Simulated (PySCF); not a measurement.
Calculation: B3LYP-D3(BJ)/def2-TZVP // B3LYP-D3(BJ)/def2-SVP (PySCF 2.14.0). Gas-phase values, no solvent. One relaxed conformer stands for a flexible species; it need not be the lowest. B3LYP has the VWN-RPA correlation part, as in Gaussian. Excitations are Tamm–Dancoff values on a coarser integration grid. The basis has no diffuse functions, so Rydberg states are missing or too high.

Reference species: [Al(F)3(NH3)] (neutral, multiplicity 1).

```json
{
  "HOMO–LUMO gap": "9.12 eV",
  "S1–T1 gap (TDA)": "0.07 eV"
}
```

Changed species: [Al(F)3(CH3OH)] (adduct with CH3OH; the reference has adduct with NH3).

**Question.** Give the shifts of the HOMO–LUMO gap and S1–T1 gap (TDA).

**Answer.** the HOMO–LUMO gap goes up by 0.23 eV, to 9.35 eV; the S1–T1 gap (TDA) increases by 0.35 eV, to 0.42 eV.
